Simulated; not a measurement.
Reactions of CH$_{8}$BNSi, SMILES `C[SiH2]BN`.

Isolated molecules relaxed with PBE0-D4/def2-TZVP; ΔE leaves out vibrations. CCSD(T)/CBS adds triple-zeta CCSD(T) − MP2 to the extrapolated MP2 energy (def2 sets, frozen cores). This one scheme is used for every species. Functionals use def2-TZVPP. For Se outer-core shells are correlated without core-valence functions, which leaves a few kJ/mol of doubt a bond. Scalar relativity is left out up to krypton. One conformer a species, not always the lowest.

| reaction | r2SCAN-D4 (kcal/mol) | PBE0-D4 (kcal/mol) | CCSD/CBS(def2) (kcal/mol) | ωB97M-V (kcal/mol) | CCSD(T)/CBS(def2) (kcal/mol) |
| --- | --- | --- | --- | --- | --- |
| `C[SiH2]BN` + `C[BH][AlH2]` → `C[BH][AlH][SiH2]C` + `BN` | -6.4 | -6.8 | -5.7 | -5.0 | -5.8 |
| `C[SiH2]BN` + `BS` → `BS[SiH2]C` + `BN` | -17.5 | -16.8 | -18.1 | -18.3 | -18.2 |
| `C[SiH2]BN` + `C#CS` → `C#CSB[SiH2]C` + NH₃ | 13.3 | 13.2 | 19.8 | 17.4 | 15.9 |
| `C[SiH2]BN` → `CBN` + `[SiH2]` | 55.6 | 54.3 | 49.2 | 48.9 | 50.6 |
| `C[SiH2]BN` → `CNB[SiH3]` | 15.7 | 15.1 | 15.4 | 15.7 | 15.3 |
| `C[SiH2]BN` + HCl → `NB[SiH2]Cl` + CH₄ | -26.0 | -25.2 | -25.6 | -25.5 | -25.4 |
| `C[SiH2]BN` → `CB[SiH2]N` | 24.1 | 24.5 | 22.7 | 23.9 | 23.5 |
| `C[SiH2]BN` → `BN(C)[SiH3]` | 5.9 | 6.6 | 3.3 | 3.7 | 3.5 |
| `C[SiH2]BN` + `[SiH3][SeH]` → `NB[SiH2][SeH]` + `C[SiH3]` | -2.4 | -2.4 | -2.1 | -2.2 | -2.2 |
| `C[SiH2]BN` + `O[SiH2]F` → `NBO[SiH2]F` + `C[SiH3]` | -33.2 | -31.3 | -33.7 | -34.0 | -33.0 |

Largest T1 diagnostic: 0.015, for `BS`.

Wall-clock times of runs on species here (2 to 15 atoms): PBE0-D4/def2-TZVPP single point (22 runs), 0.2 to 6 s each; B97M-V/def2-TZVPP single point (19 runs), 0.65 to 18 s each; PBE0-D4/def2-TZVP relaxation (22 runs), 0.65 s to 2.5 min each; PBE0-D4/def2-TZVP vibrational analysis (19 runs), 0.9 s to 4.9 min each. They ran on 2 to 4 threads of various AMD EPYC, Arm Neoverse and Intel Xeon processors (where recorded). Some hosts were shared, and the program was a development build.
